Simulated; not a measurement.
Values are calculated unless marked as measured or tabulated.
All-electron atom: Tm XXXIII in [Kr] 4d1. Code: a radial shooting solver on a logarithmic mesh with Libxc functionals. Model: non-relativistic Kohn-Sham, LDA (Slater exchange, Perdew-Wang correlation), spin-unpolarised, spherical densities, point nucleus; relativity is left out, which matters for an element this heavy.

Unscreened Slater integrals over Kohn-Sham orbitals (hartree).

integral     value
F0(4d,4d)   1.9176
F2(4d,4d)  0.98170
F4(4d,4d)  0.66950
F0(4d,4p)   1.8962
F2(4d,4p)  0.97537
G1(4d,4p)   1.1980
G3(4d,4p)  0.77244
F0(4d,4s)   1.8923
G2(4d,4s)  0.92273
F0(4d,3d)   2.4604
F2(4d,3d)  0.71784
F4(4d,3d)  0.35929
G0(4d,3d)  0.22763
G2(4d,3d)  0.28943
G4(4d,3d)  0.22836
F0(4p,4p)   1.8811
F2(4p,4p)  0.98566
F0(4p,4s)   1.8773
G1(4p,4s)   1.2699
F0(4p,3d)   2.3952
F2(4p,3d)  0.66856
G1(4p,3d)  0.21697
G3(4p,3d)  0.21779
F0(4s,4s)   1.8746
F0(4s,3d)   2.3759
G2(4s,3d)  0.20798
F0(3d,3d)   4.5715
F2(3d,3d)   2.3392
F4(3d,3d)   1.5071

Derived for the open shells (J is the average intra-shell exchange parameter used in DFT+U). 4d: Racah B = F2/49 - 5 F4/441 = 0.01244 hartree, C = 35 F4/441 = 0.05314 hartree, C/B = 4.27, F4/F2 = 0.682, J = (F2 + F4)/14 = 0.1179 hartree.

The run behind this took 0.1 s on one thread (processor not recorded).
